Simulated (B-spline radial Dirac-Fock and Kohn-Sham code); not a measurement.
Diagram lines of No²⁺

System: the No²⁺ ion, configuration [Rn] 5f14, inside a Watson sphere of charge -2 and radius 2.4 Å (a model of the Madelung potential; inside it an electron's potential energy is raised by 12.0 eV).

Model: Dirac-Fock energy differences between relaxed states, corrected for Breit and QED terms. Program: a radial finite-basis atomic code. A line energy is the difference of two single-hole energies; the list is a selection of electric-dipole transitions between resolved j subshells. Electron correlation is not included.

```
 line  energy (eV)  wavelength (Å)
 K-N3     147726.6        0.083928
 K-N2     147305.2        0.084168
 K-M3     143488.3        0.086407
 K-M2     141961.5        0.087336
 K-L3     127349.7        0.097357
 K-L2     120944.0         0.10251
L1-O3      28934.0         0.42851
L2-O4      28089.1         0.44140
L1-N3      27757.5         0.44667
L1-N2      27336.0         0.45356
L2-N4      27107.5         0.45738
L2-N1      26153.1         0.47407
L1-M3      23519.1         0.52716
L2-M4      23225.7         0.53382
L1-M2      21992.3         0.56376
L3-O5      21699.6         0.57137
L3-O1      21356.6         0.58054
L3-N5      20775.7         0.59677
L3-N4      20701.8         0.59891
L2-M1      20572.2         0.60268
```

Values without a named source are computed, but for edge energies of neutral atoms, which are taken from tables.
